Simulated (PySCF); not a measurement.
LrCl₂⁺: from structure and modes to constants

Computed with B3LYP in PySCF with Lr Stuttgart RSC 1997 with ECP60, Cl def2-SVP; scalar-relativistic core potentials, no spin–orbit coupling; density-fitted integrals.

The singlet minimum has C2v symmetry. Masses (u): Lr 262.10969, Cl 34.96885.

```xyz
3
charge 1 multiplicity 1, angstrom
Lr    0.0000    0.2870    0.0000
Cl    0.0000   -1.0883    1.9154
Cl    0.0000   -1.0883   -1.9154
```

Harmonic wavenumbers (cm⁻¹): 94.6 (a1, ×1), 379.4 (b2, ×1), 381.3 (a1, ×1).

Problem. Find the principal moments of inertia and the rotational constants. What kind of rotor is it?

Solution. About the centre of mass I = 104.43, 256.6, 361.03 u Å². With B = 16.8576/I this gives 0.1614, 0.0657, 0.04669 cm⁻¹. The molecule is an asymmetric top with κ = -0.67.

Problem. What is the harmonic zero-point energy?

Solution. Half the sum of all 3 wavenumbers, 855/2 = 428 cm⁻¹, which is 5.1 kJ/mol (1 cm⁻¹ = 0.0119627 kJ/mol).

Problem. Find the vibrational entropy and heat capacity at 298.15 K.

Solution. With u = 1.43878 ω/T, each mode gives S = R[u/(eᵘ−1) − ln(1−e⁻ᵘ)] and C = R u² eᵘ/(eᵘ−1)².
```
ω (cm⁻¹)      u  S (J/(mol K))  C (J/(mol K))
    94.6  0.456          14.91           8.17
   379.4  1.831           4.36           6.33
   381.3  1.840           4.33           6.32
```
The sums over all modes are S = 23.6 and C = 20.8 J/(mol K); the softest mode gives 63 % of the entropy.

Problem. Give the standard entropy (298.15 K, 1 bar) by its translational, rotational, vibrational and spin parts, and Cp.

Solution. Sackur–Tetrode with M = 332.05 u gives 181.3; rotation with symmetry number 2 gives 109.6; vibration 23.6; spin R ln 1 = 0.0. The total is 314.5 J/(mol K), and Cp = 4 R + 20.8 = 54.1 J/(mol K).

This need not be the most stable arrangement of these atoms. Spin–orbit coupling, left out here, can matter for elements this heavy.

Time and hardware: the PySCF run behind this (3 atoms in its input) took 36 s of wall time on 4 threads (processor not recorded).
